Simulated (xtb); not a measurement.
xtb input:

```bash
xtb mol.xyz --gfn 2 --sp --chrg -1 --uhf 1
```
mol.xyz:
```
5

Si    -0.11279078    -0.04753227     0.67989811
O      0.43321028    -1.25423642    -0.49036843
H      1.18036507    -0.89573951    -0.98392959
O     -0.28070294     1.31850603    -0.42893945
H     -0.82135288     1.04703434    -1.18018088
```

Problem. Predict the final energy.

Solution. -11.00510 Eh (GFN2-xTB).
